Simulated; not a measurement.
`B[SiH2]N` + `CN[SiH3]` → `BN(C)[SiH3]` + `N[SiH3]` at 700 K and 1 bar (cleavage of the B–Si bond).

Calculated with an electronic-structure code (gas phase, PBE0-D4/def2-TZVP geometries, no zero-point term in ΔE). CCSD(T)/CBS is the MP2 limit (def2-TZVPP, def2-QZVPP) plus CCSD(T) − MP2 in def2-TZVPP, frozen cores. This one scheme is used for every species. Each species was taken in one conformer, which may not be the lowest.

```tsv
species	CCSD(T)/CBS energy (Eh)	H − E (kJ/mol)	S (J/(mol·K))
`B[SiH2]N`	-372.16627	230.4	405.1
`CN[SiH3]`	-386.04948	271.2	396.1
`BN(C)[SiH3]`	-411.47782	317.6	440.1
`N[SiH3]`	-346.80422	180.7	336.3
```

H − E and S are ideal-gas, rigid-rotor, harmonic terms from PBE0-D4/def2-TZVP, for one conformer and one mirror image of each species. 1 Eh = 2625.50 kJ/mol, R = 8.31446 J/(mol·K).

**Question.** By hand: ΔE, ΔH, ΔS and ΔG.

**Answer.** ΔE = (-411.47782) + (-346.80422) − (-372.16627) − (-386.04948) = -0.06629 Eh = -174.0 kJ/mol. Δ(H − E) = 317.6 + 180.7 − 230.4 − 271.2 = -3.3, so ΔH = -177.3 kJ/mol. ΔS = 440.1 + 336.3 − 405.1 − 396.1 = -24.8 J/(mol·K). ΔG = -177.3 − 700 × (-24.8)/1000 = -159.9 kJ/mol.

**Question.** By hand: the equilibrium constant, and the temperature at which ΔG would vanish if ΔH and ΔS stayed fixed.

**Answer.** log₁₀ K = −ΔG/(RT ln 10) = 11.9. ΔG = 0 at ΔH/ΔS = 7149 K, far beyond where these terms or the molecules hold.

ΔH outweighs TΔS. A doubt of 5 kJ/mol in ΔE shifts log₁₀ K by 0.4 here. Other conformers and mirror images would add mixing entropy, several J/(mol·K) or more a flexible species. These are equilibria of isolated gas molecules and say nothing of rates. Largest T1 diagnostic: 0.012 (customary marks: 0.02 for closed shells, 0.045 for open ones).

Wall times of runs on species here (7 to 12 atoms): PBE0-D4/def2-TZVPP single point (4 runs), 0.6 to 5.5 s each on 2 to 4 threads; MP2/def2-QZVPP single point (3 runs), 15 to 41 s each on 2 threads; CCSD(T)/def2-TZVPP single point (4 runs), 3.6 s to 11 min each on 2 to 4 threads; PBE0-D4/def2-TZVP vibrational analysis (4 runs), 15 s to 3.8 min each on 2 to 4 threads. They ran on Arm Neoverse V1 or Arm Neoverse V2 (where recorded). Some hosts were shared, and the program was a development build.
